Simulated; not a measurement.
Compare A (`C[SiH2][NH][GeH3]`) with its isomer B (`N[SiH2][CH2][GeH3]`).

Computed with an electronic-structure code on PBE0-D4/def2-TZVP structures; ΔE is electronic, products minus reactants. CBS: MP2 limit from def2 TZ/QZ plus the TZ coupled-cluster correction, frozen cores. Functionals use def2-TZVPP. B3LYP here is the variant with VWN-RPA as its local correlation; programs differ in this. For Ge outer-core shells are correlated without core-valence functions, which leaves a few kJ/mol of doubt a bond. Scalar relativity is left out up to krypton. One conformer a species, not always the lowest.

**Question.** Which is lower in electronic energy at CCSD(T)/CBS, and by how much? (Estimate.)

**Answer.** Computed: A, by 16.4 kJ/mol.

**Question.** Give E(B) − E(A) in kJ/mol with PBE0-D4, r2SCAN-D4, HF/def2-TZVPP, CCSD/def2-TZVPP, B3LYP, B2PLYP, ωB97M-V. (Best estimate.)

**Answer.** The calculation gave: PBE0-D4 15.0, r2SCAN-D4 17.4, HF/def2-TZVPP 30.1, CCSD/def2-TZVPP 20.2, B3LYP 21.7, B2PLYP 21.7, ωB97M-V 17.3. None reverses the order clearly.

Largest T1 diagnostic: 0.011.

In def2-TZVPP, CCSD(T) changes the Hartree–Fock value by −10.9 kJ/mol (the triples alone add −1.0 kJ/mol) and MP2 changes it by −11.5 kJ/mol.

Wall-clock times of runs on species here (13 atoms): PBE0-D4/def2-TZVPP single point (2 runs), 3.4 to 3.7 s each; B97M-V/def2-TZVPP single point, 11 s; PBE0-D4/def2-TZVP relaxation (2 runs), 45 to 55 s each; CCSD(T)/def2-TZVPP single point (2 runs), 3.9 to 4.4 min each. They ran on 4 threads of Arm Neoverse V2. The hosts were shared, so the times are rough. The program was a development build.
